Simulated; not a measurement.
## Ligand exchange: C5H11Cl + Cd(CH3)Cl → C4H8Cl2 + Cd(CH3)2

Species: C5H11Cl (1-chloropentane) `CCCCCCl`, singlet; Cd(CH3)Cl, singlet; C4H8Cl2 (1,4-dichlorobutane) `ClCCCCCl`, singlet; Cd(CH3)2 (dimethylcadmium), singlet. The partners trade CH3 for Cl: C–CH3 and Cd–Cl bonds give way to C–Cl and Cd–CH3.

Shapes, held fixed at every level: PBE0-D4/def2-TZVP. Flexible molecules stand in one conformer, not always the lowest. Programs: an electronic-structure code. Electronic energies: no zero-point or thermal term.

(1) Estimate ΔE of this reaction.

## Answers

(1) The highest level, CCSD(T)/def2-TZVPP, gives ΔE = +166.4 kJ/mol; the levels span +160.0 to +207.9. The column of differences is taken from that level and isn't an error. No measured value is set beside it here. For atoms past krypton def2 sets carry core potentials with scalar relativity. Outer-core shells of Cd are correlated, in sets that cover them unevenly.

| level | kind | ΔE (kJ/mol) | less CCSD(T)/def2-TZVPP |
| --- | --- | --- | --- |
| HF/def2-TZVPP | Hartree–Fock | +207.9 | +41.5 |
| PBE-D4/def2-TZVPP | GGA | +160.0 | -6.4 |
| PBE0-D4/def2-TZVPP | global hybrid | +171.4 | +5.0 |
| wB97M-V/def2-TZVPP | range-separated hybrid | +171.8 | +5.4 |
| wB97X-V/def2-TZVPP | range-separated hybrid | +174.7 | +8.3 |
| CCSD/def2-SVP | coupled cluster or CI | +189.3 | +22.9 |
| CCSD(T)/def2-TZVPP | coupled cluster or CI | +166.4 | 0.0 |

Timing: 26 timed runs behind this (inputs of 6 to 17 atoms) needed 0.9 to 74 s of wall time each (median 3.4 s), on 2 to 4 threads of AMD EPYC 7R13 (where recorded), plus one NVIDIA H100 GPU for 13 of the runs. Some hosts and some GPUs were shared, and the program was a development build.
